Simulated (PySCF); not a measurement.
This PySCF input asks for the NMR shieldings of SMILES [C@@H]1(BC(=C)C)CC[C@H]1F, C$_{7}$H$_{12}$BF; the geometry comes from GFN2-xTB.

```python
import basis_set_exchange as bse
import numpy as np
from pyscf import gto, dft
from pyscf.prop import nmr

atoms = """
C     2.624177   -1.680665    0.454805
C     1.751381   -0.665737    0.448198
C     2.258530    0.737754    0.259141
B     0.233563   -0.943110    0.620386
C    -0.842887    0.185632    0.390379
C    -2.351050   -0.159719    0.360271
C    -2.516481    0.680078   -0.914524
C    -0.995656    0.766557   -1.036661
F    -0.503490    2.041147   -1.209464
H     2.304213   -2.700124    0.591766
H     3.685463   -1.534204    0.314354
H     1.758806    1.216660   -0.579180
H     3.332181    0.753854    0.082001
H     2.045734    1.331796    1.147262
H    -0.121464   -2.023281    0.906813
H    -0.666484    1.029872    1.063026
H    -2.533494   -1.218794    0.192120
H    -2.932016    0.166291    1.219944
H    -2.950049    1.660430   -0.727865
H    -3.033780    0.211833   -1.749018
H    -0.556119    0.160673   -1.834224
"""
names = dict.fromkeys(["C", "B", "F", "H"], "pcSseg-1")
basis = {el: gto.basis.parse(bse.get_basis(n, elements=[el], fmt="nwchem")) for el, n in names.items()}
mol = gto.M(atom=atoms, basis=basis, charge=0, verbose=0)
mf = dft.RKS(mol, xc="PBE0")
mf.grids.level = 2
mf.grids.alignment = dft.numint.BLKSIZE   # the property module wants whole blocks of grid points
mf.conv_tol = 1e-9
mf.kernel()

calc = nmr.RKS(mf)   # GIAO
C = mf.mo_coeff
Co = C[:, mf.mo_occ > 0]
resp = mf.gen_response(singlet=True, hermi=2)
def vind(x):   # induced exchange potential for any number of trial vectors
    d = np.einsum("pi,xij,qj->xpq", C, 2 * x.reshape(-1, C.shape[1], Co.shape[1]), Co, optimize=True)
    return np.einsum("xpq,pi,qj->xij", resp(d - d.transpose(0, 2, 1)), C, Co, optimize=True).ravel()
mo1, _ = nmr.rhf.solve_mo1(calc, with_cphf=vind)
sigma = calc.kernel(mo1)
for i, s in enumerate(sigma):   # ppm
    w = np.linalg.eigvalsh((s + s.T) / 2)
    print("%2d %-2s iso %8.1f  s11 %8.1f  s22 %8.1f  s33 %8.1f" % (i, mol.atom_pure_symbol(i), w.mean(), *w))
```

Question: Give the expected output.

Answer: 
```
 0 C  iso     31.7  s11    -79.6  s22     37.7  s33    137.0
 1 C  iso     25.2  s11    -93.8  s22    -11.8  s33    181.2
 2 C  iso    160.3  s11    145.1  s22    154.5  s33    181.3
 3 B  iso     23.2  s11    -36.1  s22      1.6  s33    103.9
 4 C  iso    142.1  s11    128.7  s22    131.3  s33    166.2
 5 C  iso    167.6  s11    154.5  s22    165.1  s33    183.3
 6 C  iso    155.2  s11    137.0  s22    148.3  s33    180.3
 7 C  iso     95.1  s11     59.1  s22     82.0  s33    144.2
 8 F  iso    346.8  s11    287.3  s22    365.8  s33    387.2
 9 H  iso     25.4  s11     21.9  s22     24.8  s33     29.3
10 H  iso     25.0  s11     21.2  s22     25.0  s33     28.8
11 H  iso     29.2  s11     24.0  s22     29.0  s33     34.6
12 H  iso     29.9  s11     26.2  s22     28.8  s33     34.8
13 H  iso     29.6  s11     25.9  s22     28.8  s33     34.1
14 H  iso     24.8  s11     19.4  s22     26.2  s33     28.8
15 H  iso     28.9  s11     25.3  s22     29.5  s33     32.0
16 H  iso     29.8  s11     27.0  s22     27.1  s33     35.4
17 H  iso     29.4  s11     25.8  s22     26.9  s33     35.6
18 H  iso     29.2  s11     26.5  s22     27.6  s33     33.6
19 H  iso     29.3  s11     25.6  s22     26.8  s33     35.3
20 H  iso     26.8  s11     24.7  s22     26.9  s33     28.9
```

These numbers come from an equivalent density-fitted implementation of the same equations, which agrees with the script to about 0.01 ppm for H and up to a few tenths of a ppm for heavy atoms, so last digits may differ.

Size and cost of the density-fitted run: 213 basis functions, 75 s wall time on 1 thread of an Arm Neoverse N1, shared host; peak memory 1 GiB.
